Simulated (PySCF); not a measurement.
C₃H₇ClSi, SMILES Cl/C=C/[SiH2]C.

Geometry optimised at r2SCAN-D4/def2-SVP. The structure was generated by enumeration; whether it is a known compound was not checked. One conformer was computed; it need not be the lowest.

Vertical ionisation energy (IE) and electron affinity (EA) in eV. Rows of orbital energies are one-electron estimates. Where ΔSCF, EOM or ADC give a negative EA the extra electron is unbound and the value depends on the basis.

```json
[
 {"level": "−ε(HOMO), −ε(LUMO), ωB97X/def2-TZVP (PySCF)", "IE": "9.83", "EA": "-1.42"},
 {"level": "−ε(HOMO), −ε(LUMO), PBE/def2-TZVP (PySCF)", "IE": "___", "EA": "___"}
]
```

Problem. Some entries are withheld; supply them. (The exact figures need the calculation; the answer reports its results.)

Solution. 
- −ε(HOMO), −ε(LUMO), PBE/def2-TZVP (PySCF), IE: 6.37
- −ε(HOMO), −ε(LUMO), PBE/def2-TZVP (PySCF), EA: 1.67
